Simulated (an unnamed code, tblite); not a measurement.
Removing and adding an electron: `Cc1csc(-c2sc(-c3sc(-c4sccc4C)cc3C)cc2C)c1`. Total charge 0; singlet. Geometry: r2SCAN-D4/def2-SVP. The unnamed code, gas phase; energy differences of separate SCF runs; the oxidised species was run as a doublet alone; the reduced species was run as a doublet alone.

The xTB rows come from tblite. Single mean-field runs in def2-TZVP are fitted with def2-universal-jkfit.

**Question.** Estimate orbital energies and vertical ionisation energies and electron affinities at: GFN1-xTB; GFN2-xTB; PBE-D4/def2-TZVP; revPBE-D4/def2-TZVP; PBE0-D4/def2-TZVP.

**Answer.** 
```tsv
level	−HOMO (eV)	vertical IE (eV)	−LUMO (eV)	vertical EA (eV)	HOMO–LUMO gap (eV)	IE − EA (eV)	remarks
GFN1-xTB	10.11	11.85	8.33	6.57	1.78	5.28	–
GFN2-xTB	9.44	11.14	7.71	6.03	1.74	5.11	–
PBE-D4/def2-TZVP	4.36	6.04	2.48	0.93	1.88	5.10	HOMO above zero (-1 doublet)
revPBE-D4/def2-TZVP	4.28	6.05	2.40	0.96	1.88	5.10	HOMO above zero (-1 doublet)
PBE0-D4/def2-TZVP	5.10	6.21	1.90	0.87	3.19	5.34	HOMO above zero (-1 doublet)
```

   A HOMO above zero means that the electron is unbound at that level or that self-interaction error raises the level; the energy of removing that electron tells which. Raw xTB energy differences between charge states are shifted by several eV; the methods need an empirical correction for them. Sets without diffuse functions give affinities that are too small.
